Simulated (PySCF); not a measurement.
PySCF 2.14 output of an unrestricted PBE0 calculation on a single atom or ion in cc-pVDZ-X2C (9s8p6d4f1g, 100 functions), with scalar relativity by spin-free X2C-1e:

```
SCF conv_tol = 1e-09
number electrons alpha = 51  beta = 45
    C. Adamo and V. Barone.,  J. Chem. Phys. 110, 6158 (1999)
    M. Ernzerhof and G. E. Scuseria.,  J. Chem. Phys. 110, 5029 (1999)
cycle= 1 E= -32944.051335145  delta_E= -0.0145  |g|= 0.0636  |ddm|= 0.286
cycle= 2 E= -32944.0513855878  delta_E= -5.04e-05  |g|= 0.062  |ddm|= 0.111
cycle= 3 E= -32944.0519467546  delta_E= -0.000561  |g|= 0.00862  |ddm|= 0.0518
cycle= 4 E= -32944.0519995642  delta_E= -5.28e-05  |g|= 0.00175  |ddm|= 0.0425
cycle= 5 E= -32944.0520363585  delta_E= -3.68e-05  |g|= 0.00109  |ddm|= 0.0508
cycle= 6 E= -32944.052060335  delta_E= -2.4e-05  |g|= 9.3e-05  |ddm|= 0.0799
cycle= 7 E= -32944.0520604669  delta_E= -1.32e-07  |g|= 3.27e-05  |ddm|= 0.00523
cycle= 8 E= -32944.0520604722  delta_E= -5.31e-09  |g|= 5.7e-06  |ddm|= 0.00124
cycle= 9 E= -32944.0520604723  delta_E= -4.37e-11  |g|= 4.85e-07  |ddm|= 2.43e-05
converged SCF energy = -32944.0520604723  <S^2> = 12.001677  2S+1 = 7.0004792
```

The run itself started from symmetry-adapted Hartree-Fock orbitals and held the occupation by maximum overlap, on a logarithmic radial grid, so the iterations belong to that start.

Task: Which element, charge and spin multiplicity is this?

Result: Cf²⁺ (californium, charge +2), multiplicity 7; the state was [Rn] 5f9 7s1, one real determinant (an excited configuration).

⟨L²⟩ = 24.12 against 30 for a pure H term, so this real determinant mixes terms. Spin-orbit coupling, absent here, splits the open shell strongly.
